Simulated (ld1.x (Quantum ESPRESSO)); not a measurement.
nitrogen: PAW pseudisation with PBE, non-relativistic reference atom.

The input file (ld1.x (Quantum ESPRESSO) 7.5):

```
&input
   title='N', zed=7., rel=0, dft='PBE', iswitch=3,
   config='[He] 2s2 2p3 3d-2',
   nld=3, rlderiv=1.40, eminld=-3.0, emaxld=5.0, deld=0.02
 /
 &inputp
   pseudotype=3, lpaw=.true., tm=.true., lloc=-1, rcloc=0.55,
   nlcc=.true., new_core_ps=.true., rcore=0.50,
   which_augfun='BG', rmatch_augfun=0.65,
   file_pseudopw='N.UPF', file_wfcaegen='ae.wfc', file_wfcncgen='nc.wfc', file_beta='beta', file_chi='chi', file_wfcusgen='us.wfc'
 /
5
2S  1  0   2.00   0.00  0.60  0.70  0.0
2S  1  0   0.00   1.90  0.60  0.70  0.0
2P  2  1   3.00   0.00  1.20  1.30  0.0
2P  2  1   0.00   3.65  1.20  1.30  0.0
3D  3  2  -2.00   0.15  0.80  1.10  0.0
 &test
   configts(1)='2s2 2p3'
 /
```

Command:

```bash
ld1.x < N.in > N.out
```

Resulting log (shortened: banner, matrices, multipoles, cross overlaps and the repeated all-electron block are left out):

```
Program LD1 v.7.5

     !!!!!!!!!!!!!!!!!!! WARNING !!!!!!!!!!!!!!!!!!!!!!!
     Message from routine ld1_readin:
     US requires at least two energies per channel 3D
     !!!!!!!!!!!!!!!!!!!!!!!!!!!!!!!!!!!!!!!!!!!!!!!!!!!
     --------------------------- All-electron run ----------------------------

     N

     atomic number is  7.00
     dft =PBE   lsd =0 sic =0 latt =0  beta=0.20 tr2=1.0E-14
     Exchange-correlation= PBE
                           (   1   4   3   4   0   0   0)
     mesh =1085 r(mesh) =  99.89202 a.u. xmin = -7.00 dx = 0.01250
     1 Ry =  13.60569312 eV

     n l     nl                  e(Ry)          e(Ha)          e(eV)
     1 0     1S 1( 2.00)       -28.2585       -14.1293      -384.4769
     2 0     2S 1( 2.00)        -1.3640        -0.6820       -18.5577
     2 1     2P 1( 3.00)        -0.5215        -0.2607        -7.0948

     final scf error:  6.7E-15 reached in  28 iterations

     Etot =    -108.842527 Ry,     -54.421263 Ha,   -1480.878020 eV

     Ekin =     108.503513 Ry,      54.251756 Ha,    1476.265496 eV
     Encl =    -255.957394 Ry,    -127.978697 Ha,   -3482.477749 eV
     Eh   =      51.734998 Ry,      25.867499 Ha,     703.890507 eV
     Exc  =     -13.123644 Ry,      -6.561822 Ha,    -178.556274 eV

     normalization and overlap integrals

     s(1S/1S) =  1.000000  <r> =   0.2299  <r2> =    0.0715  r(max) =   0.1483
     s(2S/2S) =  1.000000  <r> =   1.3207  <r2> =    2.1186  r(max) =   1.0167
     s(2P/2P) =  1.000000  <r> =   1.4840  <r2> =    2.9187  r(max) =   0.9793

     ------------------------ End of All-electron run ------------------------

     --------------------- Generating PAW atomic setup --------------------

      Generating local potential from pseudized AE potential:
      Matching radius rcloc =   0.5500

      Local pseudo, rcloc= 0.551 Estimated cut-off energy=    76.50 Ry

      Computing core charge for nlcc:

       r > 0.50 : true rho core
      Core charge pseudized with two Bessel functions
      Integrated core pseudo-charge :   0.92
      Wfc-us  2S rcutus= 0.708  Estimated cut-off energy=    81.03 Ry
      Wfc-us  2S rcutus= 0.708  Estimated cut-off energy=    85.10 Ry
      Wfc-us  2P rcutus= 1.289  Estimated cut-off energy=    46.06 Ry
      Wfc-us  2P rcutus= 1.289  Estimated cut-off energy=    81.42 Ry
      Wfc-us  3D rcutus= 1.110  Estimated cut-off energy=    82.52 Ry

     Required augmentation: BG   radius:    0.650000
     Message from routine us2paw:
     WARNING: using Bloechl style augmentation functions is not a good idea, as analytical overlap are not implemented in pwscf: use BESSEL or GAUSS instead.
     Message from routine us2paw:
     WARNING: using Bloechl style augmentation functions is not a good idea, as analytical overlap are not implemented in pwscf: use BESSEL or GAUSS instead.
     Message from routine us2paw:
     WARNING: using Bloechl style augmentation functions is not a good idea, as analytical overlap are not implemented in pwscf: use BESSEL or GAUSS instead.
     Message from routine us2paw:
     WARNING: using Bloechl style augmentation functions is not a good idea, as analytical overlap are not implemented in pwscf: use BESSEL or GAUSS instead.
     [... 1 repeated lines left out ...]
     WARNING: using Bloechl style augmentation functions is not a good idea, as analytical overlap are not implemented in pwscf: use BESSEL or GAUSS instead.
     [... 1 repeated lines left out ...]
     WARNING: using Bloechl style augmentation functions is not a good idea, as analytical overlap are not implemented in pwscf: use BESSEL or GAUSS instead.
     [... 1 repeated lines left out ...]
     WARNING: using Bloechl style augmentation functions is not a good idea, as analytical overlap are not implemented in pwscf: use BESSEL or GAUSS instead.
     [... 1 repeated lines left out ...]
     WARNING: using Bloechl style augmentation functions is not a good idea, as analytical overlap are not implemented in pwscf: use BESSEL or GAUSS instead.
     [... 1 repeated lines left out ...]
     WARNING: using Bloechl style augmentation functions is not a good idea, as analytical overlap are not implemented in pwscf: use BESSEL or GAUSS instead.
     [... 1 repeated lines left out ...]
     WARNING: using Bloechl style augmentation functions is not a good idea, as analytical overlap are not implemented in pwscf: use BESSEL or GAUSS instead.
     [... 1 repeated lines left out ...]
     WARNING: using Bloechl style augmentation functions is not a good idea, as analytical overlap are not implemented in pwscf: use BESSEL or GAUSS instead.
     [... 1 repeated lines left out ...]
     WARNING: using Bloechl style augmentation functions is not a good idea, as analytical overlap are not implemented in pwscf: use BESSEL or GAUSS instead.
     [... 1 repeated lines left out ...]
     WARNING: using Bloechl style augmentation functions is not a good idea, as analytical overlap are not implemented in pwscf: use BESSEL or GAUSS instead.
     [... 1 repeated lines left out ...]
     WARNING: using Bloechl style augmentation functions is not a good idea, as analytical overlap are not implemented in pwscf: use BESSEL or GAUSS instead.
     [... 1 repeated lines left out ...]
     WARNING: using Bloechl style augmentation functions is not a good idea, as analytical overlap are not implemented in pwscf: use BESSEL or GAUSS instead.
     [... 1 repeated lines left out ...]
     WARNING: using Bloechl style augmentation functions is not a good idea, as analytical overlap are not implemented in pwscf: use BESSEL or GAUSS instead.
     [... 1 repeated lines left out ...]
     WARNING: using Bloechl style augmentation functions is not a good idea, as analytical overlap are not implemented in pwscf: use BESSEL or GAUSS instead.
     [... 1 repeated lines left out ...]
     WARNING: using Bloechl style augmentation functions is not a good idea, as analytical overlap are not implemented in pwscf: use BESSEL or GAUSS instead.
     [... 1 repeated lines left out ...]
     WARNING: using Bloechl style augmentation functions is not a good idea, as analytical overlap are not implemented in pwscf: use BESSEL or GAUSS instead.
     [... 1 repeated lines left out ...]
     WARNING: using Bloechl style augmentation functions is not a good idea, as analytical overlap are not implemented in pwscf: use BESSEL or GAUSS instead.
     [... 1 repeated lines left out ...]
     WARNING: using Bloechl style augmentation functions is not a good idea, as analytical overlap are not implemented in pwscf: use BESSEL or GAUSS instead.
     [... 1 repeated lines left out ...]
     WARNING: using Bloechl style augmentation functions is not a good idea, as analytical overlap are not implemented in pwscf: use BESSEL or GAUSS instead.
     [... 1 repeated lines left out ...]
     WARNING: using Bloechl style augmentation functions is not a good idea, as analytical overlap are not implemented in pwscf: use BESSEL or GAUSS instead.
     [... 1 repeated lines left out ...]
     WARNING: using Bloechl style augmentation functions is not a good idea, as analytical overlap are not implemented in pwscf: use BESSEL or GAUSS instead.
     [... 1 repeated lines left out ...]
     WARNING: using Bloechl style augmentation functions is not a good idea, as analytical overlap are not implemented in pwscf: use BESSEL or GAUSS instead.
     Gaussians generated with zeta:    71.597633

     Estimated PAW energy =  -27.592430 Ryd

     ------------------- End of pseudopotential generation -------------------

     Computing logarithmic derivative in   1.39844
     Computing logarithmic derivative in   1.39844
     Computing the partial wave expansion
     R is outside the sphere for l=    0 j= 0.00
     R is outside the sphere for l=    0 j= 0.00
     R is outside the sphere for l=    1 j= 0.00
     R is outside the sphere for l=    1 j= 0.00
     R is outside the sphere for l=    2 j= 0.00

     ---------------------- Testing the pseudopotential ----------------------

     N

     atomic number is  7.00   valence charge is  5.00
     dft = SLA  PW   PBX  PBC   lsd =0 sic =0 latt =0  beta=0.20 tr2=1.0E-14
     mesh =1085 r(mesh) =  99.89202 xmin = -7.00 dx = 0.01250

     n l     nl             e AE (Ry)        e PS (Ry)    De AE-PS (Ry)
     1 0     2S   1( 2.00)       -1.36397       -1.36397        0.00000
     2 1     2P   1( 3.00)       -0.52146       -0.52146       -0.00000

     eps = 4.4E-19  iter =  1

     Etot =    -108.842527 Ry,     -54.421263 Ha,   -1480.878020 eV
     Etotps =   -27.592430 Ry,     -13.796215 Ha,    -375.414130 eV

     Ekin =      20.431662 Ry,      10.215831 Ha,     277.986923 eV
     Encl =     -51.233003 Ry,     -25.616501 Ha,    -697.060516 eV
     Ehrt =      16.332555 Ry,       8.166278 Ha,     222.215738 eV
     Ecxc =     -13.123644 Ry,      -6.561822 Ha,    -178.556274 eV
     (Ecc =      -2.085811 Ry,      -1.042905 Ha,     -28.378904 eV)

     ---------------------- End of pseudopotential test ----------------------
```

Note: ghost state, extra bound levels that the all-electron valence spectrum of the same l lacks: s at -154.3 eV (d not tested). A true bound ghost makes a file unfit for plane-wave use. Its overlap operator is not positive definite in a basis up to 400 Ry (lowest eigenvalue d -21.32), so the file is unfit for use: the generalised eigenproblem breaks down once the basis is large enough, and its test numbers describe a broken file.

Generation and configuration tests took about 2 s on one core of a shared server CPU.

Transferability test of the new file with ld1.x, input:

```
&input
   title='N', zed=7., rel=0, dft='PBE', iswitch=2,
   config='[He] 2s2 2p3 3d-2'
 /
 &test
   file_pseudo='N.UPF', nconf=8,
   configts(1)='2s2 2p3',
   configts(2)='2s2 2p2',
   configts(3)='2s2 2p1',
   configts(4)='2s2 2p0',
   configts(5)='2s1 2p3',
   configts(6)='2s1 2p0',
   configts(7)='2s2 2p2.5',
   configts(8)='2s0 2p5'
 /
```

```bash
ld1.x < N.test.in > N.test.out
```

Pseudopotential blocks of its output, shortened (energy terms left out):

```
     ---------------------- Testing the pseudopotential ----------------------

     n l     nl             e AE (Ry)        e PS (Ry)    De AE-PS (Ry)
     1 0     2S   1( 2.00)       -1.36397       -1.36397        0.00000
     2 1     2P   1( 3.00)       -0.52146       -0.52146        0.00000

     eps = 2.2E-17  iter =  1

     Etot =    -108.842527 Ry,     -54.421263 Ha,   -1480.878020 eV
     Etotps =   -27.592430 Ry,     -13.796215 Ha,    -375.414130 eV

     ---------------------- End of pseudopotential test ----------------------

          ---------------------- Testing the pseudopotential ----------------------

     n l     nl             e AE (Ry)        e PS (Ry)    De AE-PS (Ry)
     1 0     2S   1( 2.00)       -2.38383       -2.38386        0.00003
     2 1     2P   1( 2.00)       -1.52095       -1.52097        0.00002

     eps = 2.6E-15  iter = 20

     Etot =    -107.843157 Ry,     -53.921579 Ha,   -1467.280906 eV
     Etotps =   -26.593055 Ry,     -13.296527 Ha,    -361.816941 eV
     dEtot_ae =       0.999369 Ry
     dEtot_ps =       0.999375 Ry,   Delta E=      -0.000005 Ry

     ---------------------- End of pseudopotential test ----------------------

          ---------------------- Testing the pseudopotential ----------------------

     n l     nl             e AE (Ry)        e PS (Ry)    De AE-PS (Ry)
     1 0     2S   1( 2.00)       -3.61062       -3.61080        0.00018
     2 1     2P   1( 1.00)       -2.75729       -2.75765        0.00036

     eps = 8.2E-15  iter = 11

     Etot =    -105.722073 Ry,     -52.861037 Ha,   -1438.422085 eV
     Etotps =   -24.471847 Ry,     -12.235923 Ha,    -332.956436 eV
     dEtot_ae =       3.120454 Ry
     dEtot_ps =       3.120583 Ry,   Delta E=      -0.000129 Ry

     ---------------------- End of pseudopotential test ----------------------

          ---------------------- Testing the pseudopotential ----------------------

     n l     nl             e AE (Ry)        e PS (Ry)    De AE-PS (Ry)
     1 0     2S   1( 2.00)       -5.00389       -5.00479        0.00090
     2 1     2P   1( 0.00)       -4.19515       -4.19881        0.00366

     eps = 3.8E-15  iter = 11

     Etot =    -102.261414 Ry,     -51.130707 Ha,   -1391.337422 eV
     Etotps =   -21.009709 Ry,     -10.504854 Ha,    -285.851648 eV
     dEtot_ae =       6.581113 Ry
     dEtot_ps =       6.582721 Ry,   Delta E=      -0.001608 Ry

     ---------------------- End of pseudopotential test ----------------------

          ---------------------- Testing the pseudopotential ----------------------

     n l     nl             e AE (Ry)        e PS (Ry)    De AE-PS (Ry)
     1 0     2S   1( 1.00)       -2.39183       -2.39157       -0.00026
     2 1     2P   1( 3.00)       -1.52792       -1.52807        0.00015

     eps = 5.1E-16  iter = 15

     Etot =    -106.979731 Ry,     -53.489866 Ha,   -1455.533395 eV
     Etotps =   -25.729764 Ry,     -12.864882 Ha,    -350.071275 eV
     dEtot_ae =       1.862796 Ry
     dEtot_ps =       1.862665 Ry,   Delta E=       0.000130 Ry

     ---------------------- End of pseudopotential test ----------------------

          ---------------------- Testing the pseudopotential ----------------------

     n l     nl             e AE (Ry)        e PS (Ry)    De AE-PS (Ry)
     1 0     2S   1( 1.00)       -6.43225       -6.43421        0.00196
     2 1     2P   1( 0.00)       -5.70048       -5.70510        0.00462

     eps = 1.3E-17  iter =  6

     Etot =     -96.545477 Ry,     -48.272739 Ha,   -1313.568138 eV
     Etotps =   -15.292425 Ry,      -7.646212 Ha,    -208.064036 eV
     dEtot_ae =      12.297049 Ry
     dEtot_ps =      12.300005 Ry,   Delta E=      -0.002956 Ry

     ---------------------- End of pseudopotential test ----------------------

          ---------------------- Testing the pseudopotential ----------------------

     n l     nl             e AE (Ry)        e PS (Ry)    De AE-PS (Ry)
     1 0     2S   1( 2.00)       -1.84441       -1.84441       -0.00000
     2 1     2P   1( 2.50)       -0.98849       -0.98850        0.00001

     eps = 5.6E-15  iter = 13

     Etot =    -108.467959 Ry,     -54.233980 Ha,   -1475.781768 eV
     Etotps =   -27.217862 Ry,     -13.608931 Ha,    -370.317882 eV
     dEtot_ae =       0.374568 Ry
     dEtot_ps =       0.374567 Ry,   Delta E=       0.000000 Ry

     ---------------------- End of pseudopotential test ----------------------

          ---------------------- Testing the pseudopotential ----------------------

     n l     nl             e AE (Ry)        e PS (Ry)    De AE-PS (Ry)
     1 0     2S   1( 0.00)       -1.42642       -1.42474       -0.00167
     2 1     2P   1( 5.00)       -0.58013       -0.57988       -0.00025

     eps = 1.7E-15  iter = 13

     Etot =    -107.153490 Ry,     -53.576745 Ha,   -1457.897501 eV
     Etotps =   -25.904414 Ry,     -12.952207 Ha,    -352.447508 eV
     dEtot_ae =       1.689037 Ry
     dEtot_ps =       1.688016 Ry,   Delta E=       0.001021 Ry

     ---------------------- End of pseudopotential test ----------------------
```
